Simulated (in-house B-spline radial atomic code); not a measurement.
Whole-atom quantities along the 13-electron series, configuration [Ne] 3s2 3p1. Breit and QED terms are first order and not part of the total energy; the density at the nucleus is averaged over the nuclear charge. Computed with an all-electron radial atomic-structure program (B-spline basis): Dirac-Hartree-Fock, average of the configuration, finite nuclei.

```tsv
ion	Z	E/Z² (Eh)	Σ<r²> (bohr²)	n(0)/Z³ (bohr⁻³)	Lamb diamagnetic shielding (ppm)	repulsion over attraction	Breit energy (eV)	self-energy (eV)	vacuum polarisation (eV)	Dirac less non-relativistic energy (Eh)
Bk84+	97	-2.3453	0.080415	8.8999	9710.83	0.024089	916.87	1138.03	-295.41	-2783.17
Cf85+	98	-2.3551	0.07815	9.3511	9898.34	0.023756	950.98	1191.49	-314.53	-2924.19
Es86+	99	-2.3652	0.075957	9.8542	10091	0.023427	986.22	1247.34	-335.02	-3071.72
Fm87+	100	?	?	?	?	?	?	?	?	?
Md88+	101	?	?	?	?	?	?	?	?	?
No89+	102	-2.3968	0.069778	11.537	10701.1	0.022461	1098.89	1430.73	-405.05	-3555.04
```

(1) Fill in the row of Fm87+.

(2) Fill in the row of Md88+.

(3) With what power of Z does the column «Breit energy (eV)» change over this range?

Answers

(1) E/Z² (Eh): -2.3755; Σ<r²> (bohr²): 0.073833; n(0)/Z³ (bohr⁻³): 10.357; Lamb diamagnetic shielding (ppm): 10288.6; repulsion over attraction: 0.023102; Breit energy (eV): 1022.56; self-energy (eV): 1305.71; vacuum polarisation (eV): -356.75; Dirac less non-relativistic energy (Eh): -3225.63.

(2) E/Z² (Eh): -2.386; Σ<r²> (bohr²): 0.071774; n(0)/Z³ (bohr⁻³): 10.927; Lamb diamagnetic shielding (ppm): 10491.9; repulsion over attraction: 0.02278; Breit energy (eV): 1060.11; self-energy (eV): 1366.78; vacuum polarisation (eV): -380.1; Dirac less non-relativistic energy (Eh): -3386.71.

(3) A fit of the logarithm of its size against log Z from Z = 97 to 102 has slope 3.60.

Run times: 12 timed runs behind this needed 0.04 to 0.55 s of wall time each (median 0.15 s), on one thread (processor not recorded).
